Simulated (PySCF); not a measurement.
These compounds are isomers of formula C$_{8}$H$_{11}$P.

A. `InChI=1S/C8H11P/c1-4-8-5-9-7(3)6(8)2/h4-5,9H,1H2,2-3H3`
B. SMILES CCc1ccc(C)cp1
C. SMILES C(=C)P1C=CC(C)C=C1
D. SMILES CCc1ccpc(C)c1
E. `InChI=1S/C8H11P/c1-7(2)8-5-3-4-6-9-8/h3-7H,1-2H3`

Spectrum 1. 1H NMR (400 MHz, computed): δ 8.79 (m, 1H), 7.77 (m, 1H), 7.68 (m, 1H), 2.78 (m, 3H), 2.57 (q, 2H), 1.17 (t, 3H). 13C{1H} NMR (computed): δ 179.5 (C), 164.8 (CH), 151.9 (C), 140.9 (CH), 137.3 (CH), 35.8 (CH2), 26.7 (CH3), 21.2 (CH3).

Spectrum 2. 1H NMR (400 MHz, computed): δ 6.51 (m, 1H), 6.29 (m, 2H), 6.27 (m, 1H), 6.05 (m, 1H), 5.99 (m, 2H), 2.82 (m, 1H), 1.02 (d, 3H). 13C{1H} NMR (computed): δ 149.0 (CH), 143.9 (CH), 140.9 (CH2), 132.4 (CH), 36.2 (CH), 23.8 (CH3).

Spectrum 3. 1H NMR (400 MHz, computed): δ 8.59 (m, 1H), 7.79 (m, 1H), 7.41 (m, 1H), 2.83 (m, 2H), 2.51 (s, 3H), 1.22 (t, 3H). 13C{1H} NMR (computed): δ 184.5 (C), 164.1 (CH), 145.7 (C), 139.6 (CH), 136.2 (CH), 36.0 (CH2), 26.7 (CH3), 23.9 (CH3).

Spectrum 4. 1H NMR (400 MHz, computed): δ 6.72 (m, 1H), 6.71 (m, 1H), 5.92 (m, 1H), 5.47 (m, 1H), 5.45 (m, 1H), 2.15 (m, 3H), 2.07 (s, 3H). 13C{1H} NMR (computed): δ 159.0 (C), 149.6 (C), 144.8 (C), 140.9 (CH), 127.8 (CH), 123.5 (CH2), 15.2 (CH3), 15.2 (CH3).

Spectrum 5. 1H NMR (400 MHz, computed): δ 8.98 (m, 1H), 7.83 (m, 1H), 7.72 (m, 1H), 7.50 (m, 1H), 2.67 (m, 1H), 1.46 (d, 6H). 13C{1H} NMR (computed): δ 195.4 (C), 164.8 (CH), 138.8 (CH), 136.8 (CH), 134.5 (CH), 45.1 (CH), 30.6 (CH3).

All values are calculated (PySCF): coordinates at the PBE0-D3(BJ)/def2-SVP level, NMR shieldings at PBE0/pcSseg-1/GIAO. A single conformation, gas phase, rapidly exchanging positions averaged, non-relativistic Hamiltonian.

Scale: 1H (σref 31.27) and 13C (σref 184.41) vs TMS (reference shieldings calculated alike). Splittings of carbon signals by F and P are missing where no couplings were computed. Where no couplings were computed, multiplicities follow the n + 1 count of equivalent neighbours, and m marks all less simple cases (inequivalent or close neighbours, rings, F or P nearby). Shifts are as computed. Against solution values, carbons near 30 ppm lie about +2 ppm off and those near 130 ppm about +5 ppm (rms about the fit 1.9 ppm; single classes can miss by 10 ppm). Of 1328 compounds with measured shifts, 309 miss one by over three times the rms of a fit or turn the order of signals round; such compounds aren't used in these exercises. Signals without a measured value on file couldn't be tested in this way; 1H shifts scatter by 0.2 ppm about their fit, and single ones miss by 0.5 ppm.

Q: Match each spectrum to its structure.

A: 1–D, 2–C, 3–B, 4–A, 5–E.

- Spectrum 1 (D): 8 13C signals; δC 137.3 is an aromatic CH; δC 35.8 is an sp3 CH2 on an aromatic ring.
- Spectrum 2 (C): 6 13C signals; δC 149.0 is an alkene CH; δC 143.9 is an alkene CH.
- Spectrum 3 (B): 8 13C signals; δC 139.6 is an aromatic CH; δC 136.2 is an aromatic CH.
- Spectrum 4 (A): 8 13C signals; δC 140.9 is an alkene CH; δC 123.5 is a terminal =CH2 carbon.
- Spectrum 5 (E): 7 13C signals; δC 138.8 is an aromatic CH; δC 136.8 is an aromatic CH.

Cost: 5 timed runs behind this (PBE0/pcSseg-1 NMR shielding; inputs of 20 atoms) needed 37 to 72 s of wall time each (median 50 s), on one thread of Arm Neoverse V1 (where recorded). Some hosts were shared, so the times are rough.
